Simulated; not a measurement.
The numbers below are computed, except where a source is named.
Kinetic energies: the exact non-interacting value of the Kohn-Sham orbitals and orbital-free approximations, in hartree. Species: Zn+ [Ar] 3d10 4s1; Bh [Rn] 5f14 6d5 7s2. Level of theory: non-relativistic Kohn-Sham, r2SCAN, spin-polarised, spherical densities, point nucleus; meta-GGA in the generalised Kohn-Sham scheme (a radial shooting solver on a logarithmic mesh with Libxc functionals). Every spin shell is full or empty, so the densities are truly spherical. Functionals are evaluated on that one density, not self-consistently.

functional          Zn+       Bh
exact           1777.86  36733.7
Thomas-Fermi     1665.3    35197
von Weizsacker   878.13    11791
TF + vW          2543.4    46987
TF + vW/9        1762.8    36507
TF + vW/5        1840.9    37555
LC94             1776.4    36752
APBEK            1778.0    36757
revAPBEK         1782.2    36800
Perdew 92        1763.0    36509
Pearson          1755.2    36461
PG1              2107.5    40814
DePristo-Kress   1774.9    36665

Time and hardware: of two timed runs behind this, the shorter took 0.17 s of wall time and the longer 0.34 s, on one thread (processor not recorded).
